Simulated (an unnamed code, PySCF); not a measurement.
**From computed data to an observable: transport gap, exciton binding and injection barriers**

C2H3ClN2Si, SMILES Cl[SiH]1N=CC=N1.

Geometry: PBE0-D3(BJ)/def2-SVP. This is a generated structure with no PubChem entry under its InChIKey; it may be hypothetical.

Gas-phase, vertical values: ionisation energy 9.63 eV and electron affinity 0.98 eV from ΔSCF with PBE/def2-SVPD (unnamed code); S1 3.09 eV and T1 2.56 eV from TDA-PBE/def2-SVPD (PySCF). Assume, for the exercise, a film of permittivity 3.0, a cavity radius of 7.0 Å and electrodes of work function 4.7 eV (anode) and 2.9 eV (cathode), with aligned vacuum levels.

Problem. Work out the fundamental gap and exciton binding energy in the gas phase, the levels in the film by Born's model, the injection barriers and the thermal weight of S1 against T1 at 298 K.

Solution. 
Fundamental gap IE − EA = 8.65 eV; exciton binding = gap − S1 = 5.56 eV.
Born polarisation P = (14.3996 eV Å / 2r)(1 − 1/ε) = 0.69 eV. Film: IE = 8.94 eV, EA = 1.67 eV, transport gap 7.27 eV; with S1 unchanged the binding falls to 4.18 eV.
Hole barrier IE − Φ(anode) = 4.24 eV; electron barrier Φ(cathode) − EA = 1.23 eV (a negative value means no barrier, and the level would pin).
ΔE(ST) = S1 − T1 = 0.53 eV, and the triplet has three sublevels, so the ratio S1/T1 is (1/3) exp(−ΔE/kT) = 3.7e-10 with kT = 0.02569 eV: too wide a gap for thermal return to the singlet. All inputs carry the errors of their functional, and relaxed states would shift them.
